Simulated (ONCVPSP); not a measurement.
## How hard is this thallium ONCV potential?

```json
{
 "Element": "Tl (Z = 81)",
 "Generator": "ONCVPSP 4.0.1",
 "Type": "optimised norm-conserving Vanderbilt (ONCV)",
 "Functional": "LDA (Perdew-Wang 92)",
 "Relativity": "scalar-relativistic",
 "Frozen core": "[Kr] 4d10 4f14 5s2",
 "Valence charge": "19",
 "Reference configuration": "5p6 5d10 6s2 6p1",
 "Partial waves": "6s: rc 1.85 bohr, ncon 4, nbas 7, qcut 3.2 1/bohr, 2 projectors, debl 3.8 Ha; 5p+6p: rc 1.65 bohr, ncon 3, nbas 6, qcut 7.2 1/bohr, 2 projectors; 5d: rc 2.10 bohr, ncon 3, nbas 7, qcut 8.9 1/bohr, 1 projector",
 "Local potential": "polynomial inside 1.30 bohr (lpopt 5, dvloc0 -1 Ha)",
 "Core correction": "polynomial model core, fcfact 0.6"
}
```

For each optimised wave give the share of its norm inside rc, the residual kinetic energy above qcut (Ha) and the cutoffs (Ha) for errors of 10, 1, 0.1 and 0.01 mHa per electron.

```
         wave  norm inside rc  residual KE  10 mHa  1 mHa  0.1 mHa  0.01 mHa
           6s           0.247      2.1e-03     3.8    6.1     28.7      39.0
s projector 2           0.108      2.0e-01    19.8   46.5     54.2      76.2
           5p           0.954      1.2e-06    14.1   17.7     20.6      23.0
           6p           0.035      2.3e-06     9.9   13.8     16.8      19.7
           5d           0.893      8.0e-10    17.7   22.4     26.2      29.6
```

The occupied waves need 22 Ha and 29 Ha for 1 and 0.1 mHa. Note: ghosts flagged at negative energy: s at -85.6 eV; GHOST(+) flagged for s at 171.1 eV. A true bound ghost makes a file unfit for plane-wave use. 2 of 4 tests not solved or not reliable.

The ONCVPSP run behind this took 4 s on one thread (processor not recorded).
